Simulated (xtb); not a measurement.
xtb input:

```bash
xtb mol.xyz --gfn 2 --sp --chrg -1 --uhf 1
```
mol.xyz:
```
2

Al    -0.00000000    -0.00000000    -1.32719352
Cl     0.00000000     0.00000000     1.01491269
```

What final total energy does it print?

-5.72238 Eh (GFN2-xTB).
